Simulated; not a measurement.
Values are calculated unless marked as measured or tabulated.
Isoelectronic series with 62 electrons, each ion in its NIST ground configuration. Level of theory: Dirac Kohn-Sham, PBEsol, spin-unpolarised, spherical densities, finite nucleus; open shells fill j = l - 1/2 first; Fermi nuclear charge, rms radius of each element as measured or else 0.836 A^(1/3) + 0.57 fm (a radial shooting solver on a logarithmic mesh with Libxc functionals). Total energies (hartree) and orbital eigenvalues (eV) (* marks an orbital that is empty in some or all of the ions):

ion             configuration  E (hartree)     4f7/2*      4f5/2      5s1/2      4d5/2      4d3/2
Sm               [Xe] 4f6 6s2  -10430.2036    -2.0663    -2.6027   -43.1411  -126.2674  -131.0554
Yb8+   [Kr] 4d10 4f12 5s2 5p2  -14051.3409  -130.2217  -131.7643  -172.7011  -304.6299  -313.9124
Pt16+      [Kr] 4d10 4f14 5s2  -18349.3879  -396.1973  -399.8939  -405.5909  -629.3863  -646.5328
Rn24+      [Kr] 4d10 4f14 5s2  -23372.3006  -795.7529  -803.3373  -734.8881  -1090.403  -1120.577
Pu32+      [Kr] 4d10 4f14 5s2  -29194.4331  -1308.625  -1322.311  -1158.074  -1666.383  -1716.172
No40+      [Kr] 4d10 4f14 5s2  -35926.5617  -1931.335  -1954.016  -1683.150  -2354.861  -2432.783

4f7/2 drops below 5s1/2 between Pt16+ and Rn24+. 4f5/2 drops below 5s1/2 between Pt16+ and Rn24+.

Time and hardware: 6 timed runs behind this needed 0.11 to 3.9 s of wall time each (median 0.12 s), on one thread of Intel Xeon Platinum 8375C. The hosts were shared with other jobs, which can slow a run.
